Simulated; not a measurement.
C₂H₈MnN₂O₄S₂²⁺, that is cis-[Mn(NCS)2(H2O)4]+ with one electron fewer. The state is a quartet with charge 2. Geometry PBE-D4/def2-SVP, that of the charge +1 triplet; atoms count from 1.

```tsv
atom	x (Å)	y (Å)	z (Å)
Mn1	0.1791	0.2804	0.0396
N2	-0.0607	-1.1692	1.1547
C3	-0.3492	-2.3454	1.3141
S4	-0.7147	-3.8605	1.5993
O5	0.5913	2.0366	-1.0174
H6	0.1245	1.9774	-1.8784
H7	1.5387	2.1457	-1.2441
N8	-0.8463	-0.2875	-1.3878
C9	-1.7575	-0.9859	-1.8060
S10	-2.9215	-1.8656	-2.4233
O11	1.4126	1.1421	1.4924
H12	1.4583	0.5204	2.2498
H13	1.0597	1.9775	1.8641
O14	1.8030	-0.5219	-0.8387
H15	1.4689	-0.9891	-1.6368
H16	2.2360	-1.2150	-0.2960
O17	-1.3716	1.2007	0.9331
H18	-1.7454	0.5464	1.5646
H19	-2.1050	1.4128	0.3168
```

Single mean-field runs in def2-TZVP are fitted with def2-universal-jkfit. The charge 2 quartet is spin-contaminated (final ⟨S²⟩ up to 4.69, 3.75 for a pure state).

Estimate the Mulliken populations from the PBE0/def2-TZVP orbitals of the program.


| atom | charge (e) | spin (α − β) | d electrons |
| --- | --- | --- | --- |
| Mn1 | 0.56 | 3.97 | 5.26 |
| N2 | -0.25 | -0.27 | – |
| C3 | 0.13 | 0.18 | – |
| S4 | 0.21 | -0.39 | – |
| O5 | -0.51 | 0.00 | – |
| H6 | 0.40 | 0.00 | – |
| H7 | 0.41 | 0.00 | – |
| N8 | -0.25 | -0.26 | – |
| C9 | 0.13 | 0.18 | – |
| S10 | 0.21 | -0.39 | – |
| O11 | -0.51 | 0.00 | – |
| H12 | 0.40 | 0.00 | – |
| H13 | 0.41 | 0.00 | – |
| O14 | -0.47 | -0.03 | – |
| H15 | 0.40 | 0.01 | – |
| H16 | 0.40 | 0.00 | – |
| O17 | -0.47 | -0.03 | – |
| H18 | 0.40 | 0.01 | – |
| H19 | 0.40 | 0.00 | – |
Mulliken values depend strongly on the basis.

Where does the spin sit?

Summed by element: Mn 3.97, N -0.53, C 0.36, S -0.78, O -0.06, H 0.04, of 3 unpaired in all. Largest on single atoms: Mn1 3.97, S4 -0.39, S10 -0.39.

And the Mayer bond orders between heavy atoms (over 0.3)?

Mn1–N2 0.81 (1.84 Å); Mn1–O5 0.43 (2.09 Å); Mn1–N8 0.81 (1.85 Å); Mn1–O11 0.43 (2.09 Å); Mn1–O14 0.47 (2.01 Å); Mn1–O17 0.47 (2.01 Å); N2–C3 2.00 (1.22 Å); C3–S4 2.01 (1.58 Å); N8–C9 2.00 (1.22 Å); C9–S10 2.01 (1.58 Å).
